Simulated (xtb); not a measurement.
xtb input (GFN1-xTB):

```bash
xtb mol.xyz --gfn 1 --sp --chrg -1 --uhf 0
```
mol.xyz:
```
3

In     0.67351090     0.03819851    -0.08033283
Cl    -1.21404545     1.40627265    -1.23000735
Cl    -0.72725068    -1.51637424     1.46155493
```

End of the output:

```
         :::::::::::::::::::::::::::::::::::::::::::::::::::::
         ::                     SUMMARY                     ::
         :::::::::::::::::::::::::::::::::::::::::::::::::::::
         :: total energy             -10.439401536479 Eh    ::
         :: gradient norm              0.038115010791 Eh/a0 ::
         :: HOMO-LUMO gap              7.174450734448 eV    ::
         ::.................................................::
         :: SCC energy               -10.440150240268 Eh    ::
         :: -> electrostatic           0.095858970935 Eh    ::
         :: repulsion energy           0.001755898505 Eh    ::
         :: dispersion energy         -0.001007194716 Eh    ::
         :: halogen bond corr.         0.000000000000 Eh    ::
         :: add. restraining           0.000000000000 Eh    ::
         :: total charge              -1.000000000000 e     ::
         :::::::::::::::::::::::::::::::::::::::::::::::::::::

           -------------------------------------------------
          |                Property Printout                |
           -------------------------------------------------

    * Orbital Energies and Occupations

         #    Occupation            Energy/Eh            Energy/eV
      -------------------------------------------------------------
         1        2.0000           -0.6924104             -18.8414
         2        2.0000           -0.6920230             -18.8309
         3        2.0000           -0.5003858             -13.6162
         4        2.0000           -0.3159901              -8.5985
         5        2.0000           -0.3069977              -8.3538
         6        2.0000           -0.3052522              -8.3063
         7        2.0000           -0.3007725              -8.1844
         8        2.0000           -0.2969335              -8.0800
         9        2.0000           -0.2683030              -7.3009 (HOMO)
        10                         -0.0046468              -0.1264 (LUMO)
        11                          0.0069970               0.1904
        12                          0.0133548               0.3634
        13                          0.0324886               0.8841
        14                          0.0345399               0.9399
        15                          0.0464301               1.2634
        16                          0.1365336               3.7153
        17                          0.1604214               4.3653
        18                          0.1766853               4.8079
Note: The following floating-point exceptions are signalling: IEEE_DENORMAL
normal termination of xtb
        19                          0.1769514               4.8151
        20                          0.1771845               4.8214
       ...                                ...                  ...
        27                          0.2815428               7.6612
      -------------------------------------------------------------
                  HL-Gap            0.2636562 Eh            7.1745 eV
             Fermi-level           -0.1364749 Eh           -3.7137 eV

  Mulliken/CM5 charges         n(s)   n(p)   n(d)
     1In    0.22857  0.23923   1.975  0.595  0.202
     2Cl   -0.61429 -0.61961   1.929  5.684  0.002
     3Cl   -0.61429 -0.61961   1.929  5.684  0.002

Wiberg/Mayer (AO) data.
largest (>0.10) Wiberg bond orders for each atom

 ---------------------------------------------------------------------------
     #   Z sym  total        # sym  WBO       # sym  WBO       # sym  WBO
 ---------------------------------------------------------------------------
     1  49 In   1.397 --     3 Cl   0.698     2 Cl   0.698
     2  17 Cl   0.711 --     1 In   0.698
     3  17 Cl   0.711 --     1 In   0.698
 ---------------------------------------------------------------------------

Topologies differ in total number of bonds
Writing topology from bond orders to xtbtopo.mol

 dipole moment from electron density (au)
     X       Y       Z
   3.1362   0.1779  -0.3741  total (Debye):    8.041

           -------------------------------------------------
          | TOTAL ENERGY              -10.439401536479 Eh   |
          | GRADIENT NORM               0.038115010791 Eh/α |
          | HOMO-LUMO GAP               7.174450734448 eV   |
           -------------------------------------------------

------------------------------------------------------------------------
------------------------------------------------------------------------
 total:
 SCF:
```
